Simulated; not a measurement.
Effect of the nuclear size on the mendelevium ion Md+, [Rn] 5f13 7s1. Calculated with a radial shooting solver on a logarithmic mesh with Libxc functionals: Dirac Kohn-Sham, LDA (Slater exchange, Perdew-Wang correlation), spin-unpolarised, spherical densities, finite nucleus; open shells are shared between the two j in proportion to 2j + 1; Fermi nuclear charge, rms radius 5.89 fm. The rms radius is varied about that value; shifts are against it.

\begin{tabular}{lrrrrrrrrr}
rms radius (fm) & total energy shift (eV) & density at nucleus (e/bohr^3) & 1s1/2 shift (meV) & 2s1/2 shift (meV) & 5p1/2 shift (meV) & 6s1/2 shift (meV) & 6p1/2 shift (meV) & 7s1/2 shift (meV) & 7p1/2 (empty) shift (meV) \\ \hline
4.8138 & -299 & 1.526e+07 & -112000 & -20900 & -38.9 & -75.0 & -3.97 & -6.26 & 0.940 \\
5.6093 & -80.2 & 1.369e+07 & -30100 & -5610 & -10.5 & -20.1 & -1.07 & -1.68 & 0.251 \\
5.8921 & 0 & 1.322e+07 & 0.000 & 0.000 & 0.000 & 0.000 & 0.000 & 0.000 & 0.000 \\
6.1278 & 67.8 & 1.286e+07 & 25400 & 4740 & 8.86 & 17.0 & 0.907 & 1.41 & -0.212 \\
7.2296 & 394 & 1.143e+07 & 148000 & 27500 & 51.8 & 98.5 & 5.32 & 8.22 & -1.23 \\
\end{tabular}

Slopes of the eigenvalues against <r^2> in GHz/fm^2, as finite differences over the two radii next to the reference (eigenvalue slopes, not the field-shift constants of lines): 1s1/2 2210000, 2s1/2 411000, 5p1/2 768, 6s1/2 1470, 6p1/2 78.6, 7s1/2 123, 7p1/2 (empty) -18.4.

Run times: 5 timed runs behind this took 0.24 s of wall time each, on one thread (processor not recorded).
